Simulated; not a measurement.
Compare A (`C[CH2][In]([OH])[F]`) with its isomer B (`C[O][InH][CH2]F`).

Gas-phase electronic energies from the program, PBE0-D4/def2-TZVP geometries. CCSD(T)/CBS is the MP2 limit (def2-TZVPP, def2-QZVPP) plus CCSD(T) − MP2 in def2-TZVPP, frozen cores. DFT in def2-TZVPP. B3LYP here is the variant with VWN-RPA as its local correlation; programs differ in this. Elements past krypton have def2 core potentials. For In outer-core shells are correlated without core-valence functions, which leaves a few kJ/mol of doubt a bond. Each species was taken in one conformer, which may not be the lowest.

(1) Which is lower in electronic energy at CCSD(T)/CBS, and by how much? (Best estimate.)

(2) Give E(B) − E(A) in kJ/mol with BLYP-D4, CCSD(T)/def2-TZVPP, B3LYP-D4, r2SCAN-D4, LDA (SPW92), PBE0-D4, PBE-D4. (Best estimate.)

(3) Does the order hold for the free energy at 298.15 K (harmonic terms from PBE0-D4)? (An estimate is asked.)

Largest T1 diagnostic: 0.016.

Results:

(1) The calculation gave: A, by 244.6 kJ/mol.

(2) Computed: BLYP-D4 219.8, CCSD(T)/def2-TZVPP 231.4, B3LYP-D4 221.3, r2SCAN-D4 229.6, LDA (SPW92) 210.6, PBE0-D4 224.7, PBE-D4 222.5. None reverses the order clearly.

(3) Computed: Yes: G(B) − G(A) = +233.1 kJ/mol, for one conformer each. Modes under 60 cm⁻¹, often nearly free rotors, make the harmonic entropy too high.

In def2-TZVPP, CCSD(T) changes the Hartree–Fock value by +13.4 kJ/mol (the triples alone add +1.6 kJ/mol) and MP2 changes it by +32.9 kJ/mol. At CCSD(T), def2-SVP lies −27.5 kJ/mol from the extrapolated value and def2-TZVPP −13.2 kJ/mol.

Wall times of runs on species here (11 atoms): BLYP-D4/def2-TZVPP single point (2 runs), 1.8 to 2.4 s each; r2SCAN-D4/def2-TZVPP single point (2 runs), 3 to 5.5 s each; MP2/def2-QZVPP single point (2 runs), 17 to 24 s each; CCSD(T)/def2-TZVPP single point (2 runs), 2.8 to 5.6 min each. They ran on 4 threads of Arm Neoverse V2 or Intel Xeon Platinum 8581C. The hosts were shared with other jobs. The program was a development build.
